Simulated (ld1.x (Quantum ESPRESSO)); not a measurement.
## Before and after: TM potential for Es

Es (Z = 99), norm-conserving Troullier–Martins (Kleinman–Bylander form), made with ld1.x (Quantum ESPRESSO) 7.5 (PBE, scalar-relativistic). Core [Xe] 4f14 5d10, reference 5f11 6s2 6p6 6d0 7s0 7p0 (charge +2). Waves: 6s (bound): rc 1.75 bohr; 6p (bound): rc 1.80 bohr; 5f (bound): rc 0.90 bohr; 6d (bound, empty): rc 2.40 bohr. Local part: the d channel. Core correction: a·sin(br)/r model core inside 0.60 bohr.

Change: wave 6s (bound): rc 1.75 bohr becomes 6s (bound): rc 2.64 bohr.

Cutoffs: the cutoffs (Ry, on a coarse ladder) from which the occupation-weighted sum of valence levels, in a spherical-Bessel basis at the reference potential, stays within 10 and 1 mRy of its value at 400 Ry; they do not see the model core or the augmentation charge, which bear on the density cutoff. Errors are all-electron minus pseudo energies relative to the spin-unpolarised reference configuration.

Problem. Predict the effect on cutoff, ghosts and configuration errors.

Solution. The potential gets neither clearly harder nor softer (230 Ry and 300 Ry → 230 Ry and 300 Ry); the f channel sets the loose cutoff, while the largest relative change is in s, which becomes softer; of the 7 tests that both files solve, the error grows in 6 and shrinks in 1 by more than 15 % and 0.3 meV (median size 853.6 → 1447.3 meV); neither file shows a bound ghost at the reference potential, the only one tested.

| quantity | base | changed |
| --- | --- | --- |
| cutoff, loose | 230 Ry | 230 Ry |
| cutoff, tight | 300 Ry | 300 Ry |
| loose cutoff by channel (10 mRy a level) | s 45 Ry, p 30 Ry, f 200 Ry | s 8 Ry, p 30 Ry, f 200 Ry |
| bound ghosts | none | none |
| error for 5f11 6s2 6p6 6d0 7s2 7p0, meV [ΔE -19.14 eV] | +1124 | +1896 |
| error for 5f11 6s2 6p6 6d0 7s1 7p0, meV [ΔE -12.48 eV] | +770 | +1268 |
| error for 5f10 6s2 6p6 6d0 7s0 7p0, meV [ΔE 26.35 eV] | -23 | -6.3 |
| error for 5f11 6s2 6p6 6d0.5 7s1.5 7p0, meV [ΔE -17.46 eV] | +854 | +1447 |
| error for 5f10 6s2 6p6 6d0 7s2 7p0, meV [ΔE -8.54 eV] | +2302 | +3456 |
| error for 5f10 6s2 6p6 6d1 7s1 7p0, meV [ΔE -5.98 eV] | +1064 | +1641 |
| error for 5f11 6s2 6p6 6d1 7s1 7p0, meV [ΔE -15.77 eV] | +575 | +977 |

Changed file: These tests converged, but a pseudo level misses the all-electron one widely, so the file describes the atom poorly there or has found another state: 5f11 6s2 6p6 6d0 7s2 7p0: 5f by 1.3 eV (a node warning on the way); 5f10 6s2 6p6 6d0 7s0 7p0: empty 7s by 2.7 eV.

Of two timed runs behind this, the shorter took 3.3 s of wall time and the longer 4.8 s, on one thread (processor not recorded).
